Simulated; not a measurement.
Ra8+, configuration [Hg] (the NIST ground configuration).

Calculated with a radial shooting solver on a logarithmic mesh with Libxc functionals: non-relativistic Kohn-Sham, PBE, spin-polarised, spherical densities, point nucleus; relativity is left out, which matters for an element this heavy.

Energy parts (eV):
total: -628156.04
kinetic: 628028.62
electron-nucleus: -1483651.71
Hartree: 238411.64
exchange-correlation: -10944.60

Orbitals (lengths in bohr, moments of r in powers of bohr; <r^-3> diverges for s and p1/2; r(max) is where P^2 peaks):
[
 {"orbital": "1s", "occ.": "2", "eigenvalue (eV)": "-91657.54", "r(max)": "0.01141", "<r^-3>": "-", "<r>": "0.01719"},
 {"orbital": "2s", "occ.": "2", "eigenvalue (eV)": "-15805.94", "r(max)": "0.06183", "<r^-3>": "-", "<r>": "0.07207"},
 {"orbital": "2p", "occ.": "6", "eigenvalue (eV)": "-15268.82", "r(max)": "0.04788", "<r^-3>": "24480", "<r>": "0.06081"},
 {"orbital": "3s", "occ.": "2", "eigenvalue (eV)": "-3977.071", "r(max)": "0.1676", "<r^-3>": "-", "<r>": "0.1801"},
 {"orbital": "3p", "occ.": "6", "eigenvalue (eV)": "-3717.205", "r(max)": "0.1572", "<r^-3>": "5480", "<r>": "0.1710"},
 {"orbital": "3d", "occ.": "10", "eigenvalue (eV)": "-3231.914", "r(max)": "0.1228", "<r^-3>": "991.3", "<r>": "0.1485"},
 {"orbital": "4s", "occ.": "2", "eigenvalue (eV)": "-1034.456", "r(max)": "0.3680", "<r^-3>": "-", "<r>": "0.3879"},
 {"orbital": "4p", "occ.": "6", "eigenvalue (eV)": "-916.7721", "r(max)": "0.3653", "<r^-3>": "1377", "<r>": "0.3884"},
 {"orbital": "4d", "occ.": "10", "eigenvalue (eV)": "-698.1433", "r(max)": "0.3538", "<r^-3>": "226.4", "<r>": "0.3872"},
 {"orbital": "4f", "occ.": "14", "eigenvalue (eV)": "-397.5702", "r(max)": "0.3043", "<r^-3>": "55.99", "<r>": "0.3802"},
 {"orbital": "5s", "occ.": "2", "eigenvalue (eV)": "-286.3558", "r(max)": "0.7714", "<r^-3>": "-", "<r>": "0.8175"},
 {"orbital": "5p", "occ.": "6", "eigenvalue (eV)": "-242.7078", "r(max)": "0.7997", "<r^-3>": "306.8", "<r>": "0.8574"},
 {"orbital": "5d", "occ.": "10", "eigenvalue (eV)": "-167.5547", "r(max)": "0.8737", "<r^-3>": "40.96", "<r>": "0.9670"},
 {"orbital": "6s", "occ.": "2", "eigenvalue (eV)": "-109.2198", "r(max)": "1.605", "<r^-3>": "-", "<r>": "1.681"}
]

The highest occupied level is 6s at -109.22 eV. For comparison, the ionisation energy in NIST's Atomic Spectra Database is 124 eV (theoretical). In exact Kohn-Sham theory the highest level is minus the ionisation energy, but local and semilocal functionals leave it too shallow, through self-interaction and a potential that decays too fast; potentials with the right tail come closer. The density falls to 0.001 e/bohr^3 at r = 2.92 bohr. Summed over all electrons, <r^2> = 29.29 bohr^2, which gives a Langevin (diamagnetic) susceptibility term of -23.2 x 10^-6 cm^3/mol.

The calculation behind this needed 0.2 s (wall time) on one thread (processor not recorded).
